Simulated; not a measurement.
Program: an electronic-structure code.

input.yaml

```yaml
crystal:
  periodic: [false, false, false]
  atoms:
    - { symbol: "N", position_ang: [-1.691, -1.53, 0.0523] }
    - { symbol: Si, position_ang: [-0.1557, -1.0207, -0.2684] }
    - { symbol: "N", position_ang: [-0.0524, 0.1128, 0.9874] }
    - { symbol: C, position_ang: [0.9758, 1.1362, 0.4145] }
    - { symbol: Si, position_ang: [0.3461, 0.8115, -1.4321] }
    - { symbol: H, position_ang: [-2.2302, -0.6372, 0.3648] }
    - { symbol: H, position_ang: [-1.7223, -2.1129, 0.8417] }
    - { symbol: H, position_ang: [0.8604, -2.072, 0.0088] }
    - { symbol: H, position_ang: [0.3378, -0.3126, 1.8905] }
    - { symbol: H, position_ang: [1.9705, 0.9114, 0.5859] }
    - { symbol: H, position_ang: [0.6962, 2.15, 0.7728] }
    - { symbol: H, position_ang: [1.5145, 0.7957, -2.3483] }
    - { symbol: H, position_ang: [-0.8293, 1.733, -1.855] }
basis:
  gaussian: { orbitals: "6-31G" }
hamiltonian:
  xc: pbe0
  dispersion: d4
neb:
  order_check: false
  images: 9
  f_tol: 0.03
  max_iterations: 8
  final_atoms:
    - { symbol: "N", position_ang: [-1.691, -1.53, 0.0523] }
    - { symbol: Si, position_ang: [-0.1557, -1.0207, -0.2684] }
    - { symbol: "N", position_ang: [-0.0524, 0.1128, 0.9874] }
    - { symbol: C, position_ang: [0.9758, 1.1362, 0.4145] }
    - { symbol: Si, position_ang: [0.3461, 0.8115, -1.4321] }
    - { symbol: H, position_ang: [-2.2302, -0.6372, 0.3648] }
    - { symbol: H, position_ang: [-1.7223, -2.1129, 0.8417] }
    - { symbol: H, position_ang: [0.8604, -2.072, 0.0088] }
    - { symbol: H, position_ang: [0.3378, -0.3126, 1.8905] }
    - { symbol: H, position_ang: [1.9705, 0.9114, 0.5859] }
    - { symbol: H, position_ang: [-0.71594, 0.89278, 1.16891] }
    - { symbol: H, position_ang: [1.5145, 0.7957, -2.3483] }
  initial_path: idpp
```

Launched with:

```bash
$ dft run input.yaml --threads 1 --pin off --max-ram 2048MiB --backend cpu --events-out ev --progress --plain --runs-dir out
```

**Question.** What does the program answer?

**Answer.** The program refused the input.

```
Error: invalid value for `neb.final_atoms`: lists 12 atoms but crystal.atoms has 13 — the final endpoint must contain the same atoms in the same order
```

Cost: the PBE0-D4/6-31G path search behind this (13 atoms in its input) lasted 0.02 s of wall time on one thread of Intel Xeon 6975P-C (Granite Rapids). The host was shared, so the time is rough. The program was a development build.
